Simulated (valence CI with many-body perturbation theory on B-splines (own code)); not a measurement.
Level structure of Db+

Method: relativistic CI+MBPT: four valence electrons over a frozen Dirac-Fock core [Rn] 5f14, a basis of 7 s, 7 p, 8 d, 6 f, 4 g, 1 h functions for each j, with the one-electron correlation potential Σ1, the two-electron term Σ2, the three-electron term Σ3, Breit, model QED; selected CI, second order for the rest, scaled by the run's own slope (own B-spline code, finite nucleus).

With an open or low-lying d shell, typical errors are a few hundred cm⁻¹, and configurations can be misplaced against each other by 1,000 to 3,000. Among the levels kept, up to 400 cm⁻¹ of a level comes from second order outside the variational space, and about a tenth of that is noise between levels of different J, which matters for small intervals.

Levels 91 to 135 of 209, with energies above the lowest level, 6d2.7s2 3F_2. "Leading %" is the weight of the configuration and term that name the level; weights of strongly mixed levels are sums over their largest components and can fall short. In the jj column 3d3/2^4 stands for four electrons in 3d with j = 3/2. Lifetimes count E1, E2, E3, M1 and M2 decay at the calculated energies, and are blank where another channel may lead or the interval is too uncertain; long ones can be off by a factor of two.

```tsv
No.	Configuration	Term	J	E (eV)	Leading %	g	Leading jj	Lifetime
91	6d4	3H	6	6.725	60	1.106	6d3/2^2 6d5/2^2 (90 %)	4.98 ms
92	6d3.7p	5G°	2	6.736	21	0.903	6d3/2^2 6d5/2 7p1/2 (36 %)	3.88 ns
93	6d2.7s.7p	5G°	5	6.743	50	1.192	6d3/2 6d5/2 7s 7p3/2 (45 %)	29.1 ns
94	6d3.7s	1D	2	6.748	35	1.026	6d5/2^3 7s (48 %)	4.85 μs
95	6d2.7s.7p	3G°	3	6.800	21	1.072	6d3/2 6d5/2 7s 7p1/2 (31 %)	3.55 ns
96	6d2.7s.7p	5S°	2	6.946	21	1.488	6d5/2^2 7s 7p1/2 (28 %)	4.01 ns
97	6d4	3F	2	6.950	61	0.783	6d3/2^2 6d5/2^2 (46 %)	793 ns
98	6d2.7s.7p	3G°	3	6.975	22	1.035	6d3/2^2 7s 7p3/2 (34 %)	1.62 ns
99	6d3.7p	5G°	3	7.017	42	1.059	6d3/2^2 6d5/2 7p1/2 (55 %)	3.80 ns
100	6d4	3G	4	7.034	61	1.046	6d3/2^2 6d5/2^2 (63 %)	13.0 μs
101	6d2.7s.7p	3G°	4	7.040	22	1.163	6d3/2 6d5/2 7s 7p1/2 (27 %)	5.14 ns
102	6d3.7p	3D°	1	7.115	8	0.937	6d3/2 6d5/2 7s 7p1/2 (28 %)	2.12 ns
103	6d2.7s.7p	3F°	2	7.178	31	1.087	6d5/2^2 7s 7p1/2 (31 %)	3.65 ns
104	6d4	3P	1	7.217	48	1.315	6d3/2^2 6d5/2^2 (33 %)	1.14 μs
105	6d2.7s.7p	5F°	5	7.228	49	1.255	6d3/2 6d5/2 7s 7p3/2 (42 %)	7.62 ns
106	6d2.7s.7p	3F°	2	7.263	33	0.889	6d3/2 6d5/2 7s 7p3/2 (37 %)	1.31 ns
107	6d2.7s.7p	3F°	4	7.353	18	1.073	6d3/2^2 6d5/2 7p1/2 (31 %)	4.75 ns
108	6d2.7s.7p	3F°	3	7.356	32	1.188	6d3/2 6d5/2 7s 7p3/2 (33 %)	7.51 ns
109	6d2.7s.7p	3D°	1	7.379	18	0.925	6d5/2 7s^2 7p3/2 (22 %)	1.14 ns
110	6d4	3F	4	7.382	29	1.114	6d3/2 6d5/2^3 (45 %)	18.7 μs
111	6d2.7s.7p	3D°	1	7.427	21	1.294	6d5/2^2 7s 7p1/2 (44 %)	3.38 ns
112	6d2.7s.7p	3F°	2	7.439	25	1.182	6d5/2^2 7s 7p1/2 (26 %)	4.80 ns
113	6d2.7s.7p	5G°	6	7.468	88	1.318	6d5/2^2 7s 7p3/2 (50 %)	44.0 ns
114	6d4	3D	3	7.512	56	1.250	6d3/2^2 6d5/2^2 (42 %)	1.76 μs
115	6d3.7p	3D°	2	7.518	16	1.289	6d3/2^2 6d5/2 7p1/2 (24 %)	2.62 ns
116	6d2.7s.7p	3F°	3	7.533	23	1.052	6d5/2^2 7s 7p1/2 (33 %)	2.34 ns
117	6d4	3D	2	7.548	42	1.162	6d3/2^2 6d5/2^2 (53 %)	841 ns
118	6d2.7s.7p	5P°	2	7.588	31	1.568	6d3/2 6d5/2 7s 7p3/2 (39 %)	3.04 ns
119	6d4	3F	3	7.622	59	1.040	6d3/2 6d5/2^3 (66 %)	3.20 μs
120	6d2.7s.7p	3G°	4	7.680	32	1.179	6d3/2 6d5/2 7s 7p3/2 (49 %)	4.40 ns
121	6d4	3G	5	7.697	73	1.165	6d3/2 6d5/2^3 (91 %)	12.2 μs
122	6d2.7s.7p	5D°	3	7.706	29	1.116	6d3/2 6d5/2 7s 7p3/2 (30 %)	3.39 ns
123	6d4	1I	6	7.727	61	1.061	6d3/2 6d5/2^3 (91 %)	171 μs
124	6d2.7s.7p	3F°	3	7.830	20	1.167	6d3/2 6d5/2 7s 7p3/2 (36 %)	1.57 ns
125	6d3.7p	5D°	0	7.832	30		6d3/2^2 6d5/2 7p1/2 (35 %)	2.19 ns
126	6d3.7p	5G°	4	7.915	18	1.154	6d3/2 6d5/2 7s 7p3/2 (33 %)	3.67 ns
127	6d2.7s.7p	5P°	1	7.938	16	1.335	6d3/2 6d5/2 7s 7p3/2 (41 %)	2.60 ns
128	6d4	3D	1	7.972	67	0.691	6d3/2 6d5/2^3 (64 %)	772 ns
129	6d2.7s.7p	3F°	2	7.986	26	1.024	6d3/2 6d5/2 7s 7p3/2 (41 %)	1.94 ns
130	6d2.7s.7p	3G°	3	8.006	19	1.112	6d3/2 6d5/2 7s 7p3/2 (34 %)	2.06 ns
131	6d4	3P	2	8.025	54	1.323	6d3/2 6d5/2^3 (23 %)	1.88 μs
132	6d2.7s.7p	5P°	3	8.046	52	1.472	6d3/2 6d5/2 7s 7p3/2 (76 %)	7.16 ns
133	6d2.7s.7p	3H°	5	8.051	16	1.113	6d3/2^2 6d5/2 7p1/2 (53 %)	4.09 ns
134	6d2.7s.7p	5D°	4	8.099	31	1.260	6d3/2 6d5/2 7s 7p3/2 (33 %)	2.14 ns
135	6d2.7s.7p	3P°	1	8.119	12	1.168	6d3/2 6d5/2 7s 7p3/2 (51 %)	1.74 ns
```

Names give the largest LS component (configuration and term), which can be under half, so a name can repeat, a term be missing and a line seem to break the LS rules; names also repeat where a configuration has a term twice.

Where two levels of one J and parity lie close, their mixing, g and order are uncertain.

Cost: the calculation behind this took 6.7 min (wall time) on one thread of Intel Xeon at 2.3 GHz. The host was shared with other jobs.
